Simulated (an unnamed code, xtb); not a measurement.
## CLiNSe: which of two structures lies lower

Structure X: a singlet given by its coordinates. Structure Y: `[Li][N]=C=[Se]`, a singlet. Both are isolated molecules in the gas phase, relaxed with PBE0-D3(BJ)/def2-SVP.

X (Å):

```xyz
4

C     0.3137   -0.0561   -1.1532
Li   -1.1002   -1.2672   -1.8541
N     0.8292   -0.5627   -2.0863
Se   -0.8930    0.3885    0.1019
```

Close contacts (Å): C1–Li2 1.99, C1–N3 1.18, C1–Se4 1.80, Li2–N3 2.07, Li2–Se4 2.57.

Y (Å):

```xyz
4

C     0.0000    0.0000   -0.5936
Li    0.0000    0.0000    2.3400
N     0.0000    0.0000    0.5947
Se    0.0000    0.0000   -2.3411
```

Energies in hartree; the thermal terms are from PBE0-D3(BJ)/def2-SVP harmonic frequencies (ideal gas, rigid rotor, one conformer each, 298.15 K, 1 atm) and include the zero-point energy:

```
                                 X            Y
E, CCSD(T)/def2-TZVPP  −2500.376611  −2500.375068
    zero-point energy      0.010053      0.010719
         H(298 K) − E      0.015307      0.016226
         G(298 K) − E     −0.017695     −0.015478
```

Problem. Work out ΔE, ΔE₀, ΔH and ΔG for X → Y in kJ/mol (1 Eh = 2625.50 kJ/mol) and the equilibrium ratio [Y]/[X].

Solution. 1. ΔE = −2500.375068 − (−2500.376611) = +0.001543 Eh = +4.05 kJ/mol.
2. ΔE₀ = ΔE + ΔZPE = +0.001543 + (+0.000666) Eh = +5.80 kJ/mol.
3. ΔH = ΔE + (+0.000919) Eh = +6.46 kJ/mol.
4. ΔG = ΔE + (+0.002217) Eh = +9.87 kJ/mol, so ΔS = (ΔH − ΔG)/T = −11.4 J/(mol K).
5. kT = 0.9442 mEh, so K = [Y]/[X] = exp(−ΔG/kT) = exp(−3.98) ≈ 0.019.

Structure X is favoured at this temperature. An error of 4 kJ/mol in ΔG would change K by a factor of 5. Mirror images and further conformers aren't counted.

Other levels gave ΔE = −12.5 (PBE0-D3(BJ)/def2-SVP); −3.9 (HF/def2-TZVPP); +2.0 (MP2/def2-TZVPP) kJ/mol. The correlated steps freeze 11 core orbitals; the filled d shell of Se is correlated; the last core shell of Li is correlated, in a basis made for valence electrons. Programs: unnamed code.

Timing: 12 timed runs behind this (inputs of 4 atoms) took 0.2 to 98 s of wall time each (median 14 s), on one thread of Intel Xeon at 2.5 GHz (Skylake/Cascade Lake). The hosts were shared with other jobs. The unnamed code was a development build.
